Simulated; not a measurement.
A set of 12 reactions (ligand exchange), with CCSD(T)/CBS values in kJ/mol:

```
                                                                                     reaction      ΔE
                `B[SiH](B)O` + `[CH3][Al]([CH3])[NH2]` → `B[NH][Al]([CH3])[CH3]` + `B[SiH2]O`  -150.6
                         `[NH2][GeH2][B](O)O` + `N[SiH2]N` → `N[SiH2][NH][GeH2][NH2]` + `OBO`   -45.4
                            `CO[SiH3]` + `C[SiH2][AlH][OH]` → `C[SiH2][AlH][O][SiH3]` + CH₃OH   -21.2
                 `[F][AlH][SiH2][SiH2][AlH2]` + CH₃SH → `C[S][AlH][F]` + `[AlH2][SiH2][SiH3]`   -40.0
`[OH][Al]([SiH3])[Cl]` + `[NH2][Sc]([OH])[OH]` → `[NH2][Sc]([OH])[O][SiH3]` + `[OH][AlH][Cl]`  -104.3
                           `C[SiH2][SiH2][AlH2]` + `C[SeH]` → `C[SiH2][Se]C` + `[AlH2][SiH3]`   -56.4
                                            `NC[SiH2]N` + `[SiH3]S` → `NC[SiH2]S[SiH3]` + NH₃   -20.7
                                               `CS[SiH](C)S` + CH₃NH₂ → `CN[SiH](C)S` + CH₃SH    12.1
                                  `F/C(Br)=C\[SiH3]` + `OC(S)S` → `OC(S)S[SiH3]` + `C=C(F)Br`   -52.2
                                                `O[SiH2]B(F)Cl` + H₂S → `FB(S)Cl` + `O[SiH3]`   -85.5
                                        `C[O][GeH2][Cl]` + CH₃NH₂ → `C[NH][GeH2][Cl]` + CH₃OH     5.5
                              `C[SiH2][SiH2][AlH2]` + `BNC` → `BN(C)[SiH2]C` + `[AlH2][SiH3]`   -31.5
```

Program: an electronic-structure code. Geometries: PBE0-D4/def2-TZVP. ΔE: electronic, gas phase. CBS: MP2 limit from def2 TZ/QZ plus the TZ coupled-cluster correction, frozen cores. This one scheme is used for every species. Functionals use def2-TZVPP. B3LYP here is the variant with VWN-RPA as its local correlation; programs differ in this. For Br, Ge, Sc, Se outer-core shells are correlated without core-valence functions, which leaves a few kJ/mol of doubt a bond. Scalar relativity is left out up to krypton. Each species was taken in one conformer, which may not be the lowest. Close contacts that the SMILES don't draw, and that count in the energies: Al···F 1.96 Å in `[F][AlH][SiH2][SiH2][AlH2]`.

Give the mean, mean absolute and largest difference (level minus CCSD(T)/CBS, kJ/mol) for: PBE-D4, r2SCAN-D4, ωB97M-V, B2PLYP, r2SCAN, B3LYP, HF/def2-TZVPP, MP2/def2-TZVPP, CCSD/def2-TZVPP, HF/def2-QZVPP, MP2/def2-QZVPP, SCS-MP2/def2-QZVPP, MP2/CBS(def2), CCSD/CBS(def2). (An estimate is asked.)

Computed: 
```json
{"level": "PBE-D4", "mean": "8.2", "mean absolute": "10.1", "largest": "27.3"}
{"level": "r2SCAN-D4", "mean": "2.9", "mean absolute": "4.0", "largest": "9.8"}
{"level": "ωB97M-V", "mean": "-0.2", "mean absolute": "2.1", "largest": "-5.4"}
{"level": "B2PLYP", "mean": "-0.7", "mean absolute": "3.7", "largest": "-9.4"}
{"level": "r2SCAN", "mean": "3.2", "mean absolute": "4.0", "largest": "10.4"}
{"level": "B3LYP", "mean": "2.0", "mean absolute": "5.2", "largest": "12.5"}
{"level": "HF/def2-TZVPP", "mean": "-6.8", "mean absolute": "12.2", "largest": "-25.5"}
{"level": "MP2/def2-TZVPP", "mean": "-4.4", "mean absolute": "5.0", "largest": "-10.8"}
{"level": "CCSD/def2-TZVPP", "mean": "-0.4", "mean absolute": "3.2", "largest": "8.4"}
{"level": "HF/def2-QZVPP", "mean": "-7.1", "mean absolute": "12.8", "largest": "-28.6"}
{"level": "MP2/def2-QZVPP", "mean": "-4.6", "mean absolute": "5.2", "largest": "-9.7"}
{"level": "SCS-MP2/def2-QZVPP", "mean": "-4.8", "mean absolute": "6.0", "largest": "-12.8"}
{"level": "MP2/CBS(def2)", "mean": "-4.5", "mean absolute": "5.5", "largest": "-9.3"}
{"level": "CCSD/CBS(def2)", "mean": "-0.5", "mean absolute": "1.6", "largest": "4.7"}
```

The largest T1 diagnostic in the set is 0.016, for `[NH2][Sc]([OH])[OH]` (customary mark 0.02).

CCSD(T)/CBS is a level of theory with its own doubt, and the functionals carry their triple-zeta basis error, so these figures describe this set and don't rank the functionals.

Wall-clock times of runs on species here (3 to 15 atoms): PBE-D4/def2-TZVPP single point (43 runs), 0.2 to 6.5 s each on 2 to 4 threads, plus one NVIDIA H100 GPU for 3 of the runs; r2SCAN-D4/def2-TZVPP single point (43 runs), 0.45 to 9 s each on 2 to 4 threads, plus one NVIDIA H100 GPU for 3 of the runs; wB97M-V/def2-TZVPP single point (43 runs), 0.7 to 19 s each on 2 to 4 threads, plus one NVIDIA H100 GPU for 3 of the runs; CCSD(T)/def2-QZVPP single point (10 runs), 3.9 s to 3.2 min each on 2 to 4 threads, plus one NVIDIA H100 GPU for 5 of the runs; PBE0-D4/def2-TZVP relaxation (43 runs), 0.6 s to 2.2 min each on 2 to 4 threads, plus one NVIDIA H100 GPU for 3 of the runs; PBE0-D4/def2-TZVP vibrational analysis (34 runs), 2.9 s to 4.4 min each on 2 to 4 threads, plus one NVIDIA H100 GPU for one of the runs. They ran on various AMD EPYC, Arm Neoverse and Intel Xeon processors (where recorded). Some hosts and some GPUs were shared, and the program was a development build.
